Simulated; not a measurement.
Cr(CH)F3 (CHCrF3). Charge 0, multiplicity 3. Geometry PBE0-D4/def2-SVP, that of the neutral singlet; atoms count from 1.

Cartesian coordinates in Å:
```
Cr 0.334 0.261 0.246
C -0.738 -0.577 -0.544
H -1.486 -1.161 -1.095
F 1.796 -0.575 0.014
F -0.209 0.253 1.857
F 0.304 1.799 -0.478
```

At PBE0-D4/def2-TZVP a singlet of charge 0 lies 1.64 eV below the triplet at the same geometry.

(1) Estimate the Mulliken populations from the PBE0/def2-TZVP orbitals of the program.

(2) Where does the spin sit?

(3) And the Mayer bond orders between heavy atoms (over 0.3)?

Results:

(1) 
```csv
atom,charge (e),spin (α − β),d electrons
Cr1,1.60,1.39,4.12
C2,-0.46,0.44,–
H3,0.21,-0.02,–
F4,-0.44,0.10,–
F5,-0.45,0.05,–
F6,-0.45,0.05,–
```
Mulliken values depend strongly on the basis.

(2) Summed by element: Cr 1.39, C 0.44, H -0.02, F 0.19, of 2 unpaired in all. Largest on single atoms: Cr1 1.39, C2 0.44, F4 0.10.

(3) Cr1–C2 1.85 (1.57 Å); Cr1–F4 0.87 (1.70 Å); Cr1–F5 0.83 (1.70 Å); Cr1–F6 0.83 (1.70 Å).
